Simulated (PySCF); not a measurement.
## Magnetic susceptibility: Al(OMe2)2H3, C4H15AlO2

Geometry:
```
atom   x (Å)   y (Å)   z (Å)
 Al1  -0.013   0.006  -0.002
  O2  -0.449   0.061   1.869
  C3  -1.431  -0.562   2.651
  C4   0.410   0.898   2.593
  H5  -2.017  -1.173   1.969
  H6  -2.076   0.180   3.132
  H7  -0.975  -1.196   3.419
  H8  -0.145   1.714   3.067
  H9   0.957   0.334   3.354
 H10   1.109   1.305   1.864
 O11   0.335  -0.019  -1.894
 C12   0.647  -1.303  -2.359
 C13   0.361   0.969  -2.888
 H14   0.590  -1.954  -1.488
 H15   1.658  -1.332  -2.777
 H16  -0.073  -1.632  -3.115
 H17   1.358   1.048  -3.334
 H18  -0.370   0.752  -3.674
 H19   0.104   1.903  -2.393
 H20   1.466  -0.558   0.317
 H21  -0.228   1.599  -0.116
 H22  -1.220  -1.043  -0.197
```

Theory: GIAO KT2/def2-SVP magnetisability, rotational g tensor and spin-rotation constants, non-relativistic, gas phase in PySCF 2.14.0. Geometry: GFN2-xTB.

Question: How diamagnetic is it, and how anisotropic?

Answer: Isotropic -1291 × 10⁻³⁰ J/T², or -77.7 × 10⁻⁶ cm³/mol; principal values -1347, -1296, -1229 × 10⁻³⁰ J/T², anisotropy 103 × 10⁻³⁰ J/T² (root of half the summed squared differences of the principal values). The susceptibility is in cgs units.

Question: Split it along the inertial axes a, b, c into diamagnetic and paramagnetic parts about the centre of mass, with the quadrupole moment.

Answer: 
| axis | χ (10⁻⁶ cm³/mol) | diamagnetic (10⁻⁶ cm³/mol) | paramagnetic (10⁻⁶ cm³/mol) | summed x² of all electrons (Å²) | quadrupole Θ (D Å) |
| --- | --- | --- | --- | --- | --- |
| a | -81.0 | -414.0 | 333.0 | 341.4 | +24.75 |
| b | -78.2 | -1599.7 | 1521.5 | 61.9 | -9.85 |
| c | -74.0 | -1711.3 | 1637.2 | 35.6 | -14.90 |

Anisotropies 2χaa − χbb − χcc = -9.7 and 2χbb − χaa − χcc = -1.5 × 10⁻⁶ cm³/mol. Θ is traceless in Buckingham's convention.

Question: And the rotational g tensor?

Answer: 
| axis | rotational constant (GHz) | g | nuclear part | electronic part |
| --- | --- | --- | --- | --- |
| a | 4.7186 | -0.0394 | 0.6987 | -0.7381 |
| b | 0.8432 | -0.0001 | 0.6027 | -0.6027 |
| c | 0.7864 | -0.0005 | 0.6044 | -0.6049 |

Asymmetric top; isotopes 27Al, 12C, 1H, 16O; no vibrational averaging.

Run time: the PySCF run behind this (22 atoms in its input) took 64 s on one thread of Arm Neoverse N1, with a peak memory of 0.6 GiB. The host was shared, so the time is rough.
